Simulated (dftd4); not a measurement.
H2Al2F4O2, singlet, geometry from GFN2-xTB (such geometries of metal compounds can be far from the true shape); dftd4 4.2.0 with D4 for bp86.

The dftd4 input:
```
$ dftd4 mol.xyz --func bp86 --charge 0 --json dftd4.json --noedisp

# file mol.xyz
10

Al     1.32132977     0.15155111    -0.00433583
Al    -1.32132977    -0.15155111     0.00433583
O     -0.13922534     1.21389574     0.00107476
H     -0.24817498     2.16381979     0.00191581
F      2.10252765     0.23987799     1.43125688
F      2.09292364     0.24132309    -1.44502389
O      0.13922534    -1.21389574    -0.00107476
H      0.24817498    -2.16381979    -0.00191581
F     -2.09292364    -0.24132309     1.44502389
F     -2.10252765    -0.23987799    -1.43125688
```

What the program printed (banner, timings and long lists left out):

```
                    ____  _____ _____     ____  _  _
      -------------|  _ \|  ___|_   _|---|  _ \| || |------------
     |             | | | | |_    | | ___ | | | | || |_           |
     |             | |_| |  _|   | ||___|| |_| |__   _|          |
     |             |____/|_|     |_|     |____/   |_|            |
     |             ===================================           |
     |            E. Caldeweyher, S. Ehlert & S. Grimme          |
     |          Mulliken Center for Theoretical Chemistry        |
     |                    University of Bonn                     |
      -----------------------------------------------------------

Rational (Becke-Johnson) damping: bp86-D4-ATM
---------------------
  s6         1.0000
  s8         3.3550
  s9         1.0000
  a1         0.4365
  a2         4.9241
 alp        16.0000
--------------------

Dispersion energy:      -1.2472709360647E-02 Eh

[Info] JSON dump of results written to 'dftd4.json'
```
